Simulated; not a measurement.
Values are calculated unless marked as measured or tabulated.
Fractional charge and spin in the 7s shell of hassium: the spin-up occupation runs from 0 to 1 and the spin-down occupation from 0 to 1; the fullest corner is Hs, [Rn] 5f14 6d(up 3, down 3) 7s(up 1, down 1). Code: a radial shooting solver on a logarithmic mesh with Libxc functionals. Model: scalar-relativistic Kohn-Sham, PBE, spin-polarised, spherical densities, finite nucleus; Fermi nuclear charge, rms radius of each element as measured or else 0.836 A^(1/3) + 0.57 fm. Energy (eV) minus the two flat planes that join the four corners (they meet along the diagonal where the two added fractions sum to one electron); zero is where a piecewise linear energy would lie.

| down \ up | 0 | 0.25 | 0.5 | 0.75 | 1 |
|---|---|---|---|---|---|
| 0 | 0.000 | -0.717 | -0.952 | -0.711 | 0.000 |
| 0.25 | -0.717 | -0.904 | -0.617 | 0.136 | -0.654 |
| 0.5 | -0.952 | -0.617 | 0.182 | -0.566 | -0.866 |
| 0.75 | -0.711 | 0.136 | -0.566 | -0.824 | -0.645 |
| 1 | 0.000 | -0.654 | -0.866 | -0.645 | 0.000 |

Corners above the fullest one (they belong to Hs+ and the next ion): (up 1, down 0) 11.100 eV, (up 0, down 1) 11.100 eV, (up 0, down 0) 30.211 eV. With half an added electron in each spin the energy lies 0.182 eV from the planes, and with half an added electron in spin up alone -0.952 eV. The planes are only a guide here: the flat-plane condition holds for ground states with one frontier orbital, while this shell lies below other occupied shells, so the corners above the fullest one are inner-hole states and not the ground states of those ions.

Timing: 15 timed runs behind this took 0.38 to 0.43 s of wall time each (median 0.4 s), on one thread (processor not recorded).
